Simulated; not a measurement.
Correlation energies from several functionals, in hartree. Species: K [Ar] 4s1; Si3+ [Ne] 3s1; Rg [Rn] 5f14 6d10 7s1. All-electron calculation, non-relativistic Kohn-Sham, LDA (Slater exchange, Perdew-Wang correlation), spin-polarised, spherical densities, point nucleus. Program: a radial shooting solver on a logarithmic mesh with Libxc functionals. Every spin shell is full or empty, so the densities are truly spherical. Functionals are evaluated on that one density, not self-consistently.

\begin{tabular}{lrrr}
functional & K & Si3+ & Rg \\ \hline
PW92 & -1.4887 & -0.90792 & -12.087 \\
VWN5 & -1.4955 & -0.91260 & -12.133 \\
PZ & -1.4861 & -0.90487 & -12.103 \\
PBE & -0.72985 & -0.39987 & -7.3482 \\
P86 & -0.83301 & -0.45218 & -8.2103 \\
TPSS & -0.73259 & -0.40134 & -7.3415 \\
r2SCAN & -0.73016 & -0.40217 & -7.4024 \\
B95 & -0.85383 & -0.48015 & -9.1893 \\
\end{tabular}

Timing: 3 timed runs behind this took 0.17 to 0.53 s of wall time each, on one thread (processor not recorded).
